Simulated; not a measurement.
Pa3+, configuration [Rn] 5f2 (the NIST ground configuration).

Calculated with a radial shooting solver on a logarithmic mesh with Libxc functionals: Dirac Kohn-Sham, AM05, spin-unpolarised, spherical densities, finite nucleus; open shells are shared between the two j in proportion to 2j + 1; Fermi nuclear charge, rms radius 5.6995 fm.

Energy parts (hartree):
total: -27271.9590
kinetic: 33153.5228
electron-nucleus: -70100.1330
Hartree: 10129.7397
exchange-correlation: -455.0886

Orbitals (lengths in bohr, moments of r in powers of bohr):
orbital,occ.,eigenvalue (hartree),<1/r>
1s1/2,2,-4136.994,120.0
2s1/2,2,-770.2212,30.28
2p1/2,2,-743.3085,30.27
2p3/2,4,-610.2506,22.50
3s1/2,2,-194.2719,11.03
3p1/2,2,-181.8610,10.95
3p3/2,4,-151.2994,8.898
3d3/2,4,-131.2487,8.804
3d5/2,6,-125.0048,8.385
4s1/2,2,-49.69243,4.730
4p1/2,2,-44.09146,4.624
4p3/2,4,-36.16083,3.914
4d3/2,4,-27.12904,3.734
4d5/2,6,-25.66497,3.587
4f5/2,6,-13.79463,3.315
4f7/2,8,-13.41714,3.260
5s1/2,2,-11.57602,2.091
5p1/2,2,-9.41407,1.980
5p3/2,4,-7.55945,1.718
5d3/2,4,-4.38244,1.492
5d5/2,6,-4.10907,1.437
6s1/2,2,-2.48375,0.8828
6p1/2,2,-1.85850,0.7853
6p3/2,4,-1.54548,0.6836
5f5/2,0.857143,-0.90247,0.9004
5f7/2,1.14286,-0.87465,0.8791

The highest occupied level is 5f7/2 at -23.800 eV. Summed over all electrons, <r^2> = 52.19 bohr^2, which gives a Langevin (diamagnetic) susceptibility term of -41.3 x 10^-6 cm^3/mol. The electron density at the nucleus is 5.706e+06 e/bohr^3. The density falls to 0.001 e/bohr^3 at r = 3.64 bohr. For comparison, the ionisation energy in NIST's Atomic Spectra Database is 30.9 eV (semi-empirical). In exact Kohn-Sham theory the highest level is minus the ionisation energy, but local and semilocal functionals leave it too shallow, through self-interaction and a potential that decays too fast; potentials with the right tail come closer.

Beside tabulated values, note that spin-unpolarised runs miss the spin-polarisation part of the exchange energy of open shells.

Timing: the calculation behind this needed 0.26 s of wall time on one thread of Arm Neoverse N1. The host was shared, so the time is rough.
